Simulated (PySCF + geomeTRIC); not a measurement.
A geometry relaxed with r2SCAN-D4/def2-TZVP in PySCF + geomeTRIC, charge 0, multiplicity 1:

```xyz
8

N      1.9364     0.0823     0.4274
C      0.8470    -0.1189    -0.1073
C     -0.3343    -0.4171    -0.5938
N     -1.5389     0.2959    -0.3235
H      2.5049     0.8037    -0.0270
H     -0.3944    -1.1930    -1.3493
H     -2.2490    -0.3277     0.0472
H     -1.3848     1.0287     0.3586
```

### Question
Write the SMILES and the bond lengths and angles.

### Answer
`N=C=CN`
Bond lengths (Å): N1–C2 1.230, N1–H5 1.025, C2–C3 1.312, C3–N4 1.426, C3–H6 1.085, N4–H7 1.015, N4–H8 1.013. Angles (°): C2–N1–H5 114.4, N1–C2–C3 174.8, C2–C3–N4 125.2, C2–C3–H6 118.1, N4–C3–H6 116.3, C3–N4–H7 110.7, C3–N4–H8 111.2, H7–N4–H8 107.8.
